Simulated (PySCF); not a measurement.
Compound: C2H6GeN2Si2.
Cartesian coordinates in Å at the GFN2-xTB level; atoms count from 1:
```xyz
13
C2H6GeN2Si2 angstrom
N     -0.6875    3.1934   -0.0419
C     -0.4413    2.0842    0.1072
Si    -0.0161    0.2670    0.2694
Si     2.2099   -0.1523   -0.3033
Ge    -1.7601   -0.9119   -0.8021
C     -0.3071    0.0707    2.1096
N     -0.4677   -0.1007    3.2312
H      3.1226    0.6799    0.4754
H      2.3870    0.1246   -1.7301
H      2.4987   -1.5656   -0.0526
H     -1.7502   -0.7155   -2.2883
H     -3.1521   -0.5783   -0.3734
H     -1.6405   -2.3950   -0.6187
```

The closed-shell SCF was solved with PySCF and density fitting under several settings on one GFN2-xTB geometry (grid level 2 and gas phase unless stated).

```json
{"settings": "PBE0/pcSseg-1", "basis functions": "187", "SCF cycles": "12", "E (Eh)": "-2844.2967", "HOMO (eV)": "-9.07", "LUMO (eV)": "-1.59", "dipole (D)": "5.07"}
{"settings": "PBE0/def2-SVPD", "basis functions": "214", "SCF cycles": "11", "E (Eh)": "-2843.9796", "HOMO (eV)": "-9.03", "LUMO (eV)": "-1.62", "dipole (D)": "5.11"}
{"settings": "B97-2/aug-cc-pVDZ, grid level 4", "basis functions": "236", "SCF cycles": "11", "E (Eh)": "-2845.7690", "HOMO (eV)": "-8.76", "LUMO (eV)": "-1.62", "dipole (D)": "5.13"}
```

**Question.** Estimate the rows for these settings: (1) PBE0/cc-pVDZ; (2) BHandHLYP/pcSseg-1, damping 0.3 at the start, DIIS from the seventh cycle.

**Answer.** 
| settings | basis functions | SCF cycles | E (Eh) | HOMO (eV) | LUMO (eV) | dipole (D) |
| --- | --- | --- | --- | --- | --- | --- |
| PBE0/cc-pVDZ | 149 | 11 | -2844.5287 | -8.87 | -1.39 | 4.80 |
| BHandHLYP/pcSseg-1, damping 0.3 at the start, DIIS from the seventh cycle | 187 | 14 | -2844.8867 | -10.07 | -0.65 | 5.16 |

**Question.** Over all rows, what range does the HOMO–LUMO gap span?

**Answer.** From 7.14 eV (B97-2/aug-cc-pVDZ, grid level 4) to 9.42 eV (BHandHLYP/pcSseg-1, damping 0.3 at the start, DIIS from the seventh cycle). The functional of the narrowest has 21 % exact exchange, that of the widest 50 % exact exchange.

**Question.** Compare two rows with the functional PBE0: PBE0/pcSseg-1 and PBE0/def2-SVPD. Which energy is lower, and by how much?

**Answer.** PBE0/pcSseg-1 (187 functions) lies 0.3171 Eh or 199 kcal/mol below PBE0/def2-SVPD (214 functions). The smaller set gives the lower energy; the two sets aren't nested, so the variational bound doesn't order them by size.

Cycle counts include a coarse-grid stage where the run had one.

Wall-clock times with 13 atoms in the input: BHandHLYP/pcSseg-1 NMR shielding, 33 s; PBE0/pcSseg-1 NMR shielding, 39 s; PBE0/cc-pVDZ indirect spin-spin coupling, 53 s; TDDFT PBE0/def2-SVPD, 54 s; B97-2/aug-cc-pVDZ indirect spin-spin coupling, 2 min. They ran on one thread of Arm Neoverse V2. Each time covers all that its run computed. The hosts were shared, so the times are rough.
